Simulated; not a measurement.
Results of a calculation; reference values are marked as such.
Species: Fl. Configuration: [Rn] 5f13 6d10 7s2 7p3 (a chosen configuration; the ground configuration is not known).

Level of theory: Dirac Kohn-Sham, PBE, spin-unpolarised, spherical densities, finite nucleus; open shells fill j = l - 1/2 first; Fermi nuclear charge, rms radius 6.1 fm (estimated from 0.836 A^(1/3) + 0.57 fm) (a radial shooting solver on a logarithmic mesh with Libxc functionals).

Energy parts (hartree):
| part | energy |
|---|---|
| total | -49742.7446 |
| kinetic | 72517.9176 |
| electron-nucleus | -139103.0100 |
| Hartree | 17571.1366 |
| exchange-correlation | -728.7888 |

Orbitals (lengths in bohr, moments of r in powers of bohr; r(90%) holds 90 % of the orbital's charge):
1s1/2: occ. 2; eigenvalue (hartree) -7384.085; r(90%) 0.0182; <r^2> 0.0001322; <r> 0.009488
2s1/2: occ. 2; eigenvalue (hartree) -1513.936; r(90%) 0.0631; <r^2> 0.001869; <r> 0.03887
2p1/2: occ. 2; eigenvalue (hartree) -1478.972; r(90%) 0.0528; <r^2> 0.001187; <r> 0.02992
2p3/2: occ. 4; eigenvalue (hartree) -1037.506; r(90%) 0.0713; <r^2> 0.002335; <r> 0.04369
3s1/2: occ. 2; eigenvalue (hartree) -407.6820; r(90%) 0.154; <r^2> 0.01242; <r> 0.1034
3p1/2: occ. 2; eigenvalue (hartree) -389.7395; r(90%) 0.146; <r^2> 0.01077; <r> 0.09524
3p3/2: occ. 4; eigenvalue (hartree) -282.6882; r(90%) 0.180; <r^2> 0.01675; <r> 0.1198
3d3/2: occ. 4; eigenvalue (hartree) -253.7813; r(90%) 0.159; <r^2> 0.01222; <r> 0.1020
3d5/2: occ. 6; eigenvalue (hartree) -235.9288; r(90%) 0.167; <r^2> 0.01373; <r> 0.1086
4s1/2: occ. 2; eigenvalue (hartree) -117.8157; r(90%) 0.319; <r^2> 0.05585; <r> 0.2219
4p1/2: occ. 2; eigenvalue (hartree) -108.8424; r(90%) 0.316; <r^2> 0.05389; <r> 0.2170
4p3/2: occ. 4; eigenvalue (hartree) -78.16203; r(90%) 0.377; <r^2> 0.07778; <r> 0.2615
4d3/2: occ. 4; eigenvalue (hartree) -64.04885; r(90%) 0.373; <r^2> 0.07356; <r> 0.2526
4d5/2: occ. 6; eigenvalue (hartree) -59.19475; r(90%) 0.389; <r^2> 0.08027; <r> 0.2643
4f5/2: occ. 6; eigenvalue (hartree) -40.70526; r(90%) 0.370; <r^2> 0.06827; <r> 0.2433
4f7/2: occ. 8; eigenvalue (hartree) -39.26845; r(90%) 0.377; <r^2> 0.07119; <r> 0.2487
5s1/2: occ. 2; eigenvalue (hartree) -31.42320; r(90%) 0.616; <r^2> 0.2144; <r> 0.4376
5p1/2: occ. 2; eigenvalue (hartree) -27.34367; r(90%) 0.629; <r^2> 0.2211; <r> 0.4433
5p3/2: occ. 4; eigenvalue (hartree) -18.42893; r(90%) 0.748; <r^2> 0.3143; <r> 0.5292
5d3/2: occ. 4; eigenvalue (hartree) -12.43828; r(90%) 0.800; <r^2> 0.3509; <r> 0.5566
5d5/2: occ. 6; eigenvalue (hartree) -11.18634; r(90%) 0.836; <r^2> 0.3827; <r> 0.5815
5f5/2: occ. 6; eigenvalue (hartree) -4.06320; r(90%) 0.986; <r^2> 0.5035; <r> 0.6597
5f7/2: occ. 7; eigenvalue (hartree) -3.78623; r(90%) 1.01; <r^2> 0.5267; <r> 0.6748
6s1/2: occ. 2; eigenvalue (hartree) -6.15856; r(90%) 1.23; <r^2> 0.8603; <r> 0.8790
6p1/2: occ. 2; eigenvalue (hartree) -4.62811; r(90%) 1.32; <r^2> 0.9671; <r> 0.9303
6p3/2: occ. 4; eigenvalue (hartree) -2.62844; r(90%) 1.63; <r^2> 1.475; <r> 1.148
6d3/2: occ. 4; eigenvalue (hartree) -0.82916; r(90%) 2.12; <r^2> 2.358; <r> 1.437
6d5/2: occ. 6; eigenvalue (hartree) -0.65481; r(90%) 2.29; <r^2> 2.719; <r> 1.540
7s1/2: occ. 2; eigenvalue (hartree) -0.59943; r(90%) 3.06; <r^2> 5.048; <r> 2.117
7p1/2: occ. 2; eigenvalue (hartree) -0.26442; r(90%) 3.88; <r^2> 7.748; <r> 2.597
7p3/2: occ. 1; eigenvalue (hartree) -0.09553; r(90%) 5.95; <r^2> 17.35; <r> 3.845

The highest occupied level is 7p3/2 at -2.599 eV. The density falls to 0.001 e/bohr^3 at r = 4.71 bohr. The electron density at the nucleus is 4.196e+07 e/bohr^3.

The calculation behind this took 0.29 s of wall time on one thread (processor not recorded).
